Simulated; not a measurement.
Calculated with an electronic-structure code (gas phase, PBE0-D4/def2-TZVP geometries, no zero-point term in ΔE). CCSD(T)/CBS adds triple-zeta CCSD(T) − MP2 to the extrapolated MP2 energy (def2 sets, frozen cores). This one scheme is used for every species. Functionals use def2-TZVPP. Each species was taken in one conformer, which may not be the lowest.

Reaction (formal exchange of groups at the Si–N bond): `B[Si](C)(N)F` + CH₄ → `B[Si](C)(C)F` + NH₃

| level | ΔE (kcal/mol) |
| --- | --- |
| ωB97X-V | 17.1 |
| CCSD/def2-TZVPP | 17.1 |
| CCSD(T)/def2-TZVPP | 16.8 |
| CCSD/CBS(def2) | 17.0 |

What does CCSD(T)/CBS give? (Best estimate.)

Computed: +16.8 kcal/mol. The listed levels differ from it by 0.3, 0.3, 0.0, 0.2 kcal/mol.

Largest T1 diagnostic among the species: 0.011.

In def2-TZVPP, CCSD(T) changes the Hartree–Fock value by −2.2 kcal/mol (the triples alone add −0.2 kcal/mol) and MP2 changes it by −1.7 kcal/mol.

CCSD(T)/CBS has its own doubt, a few kJ/mol and more with outer-core shells, so smaller differences from it don't rank the levels.

Wall-clock times of runs on species here (4 to 13 atoms): PBE0-D4/def2-TZVPP single point (4 runs), 0.25 to 3.1 s each; CCSD(T)/def2-TZVPP single point (4 runs), 0.55 s to 3.2 min each. They ran on 2 to 4 threads of various AMD EPYC and Arm Neoverse processors (where recorded). Some hosts were shared, and the program was a development build.
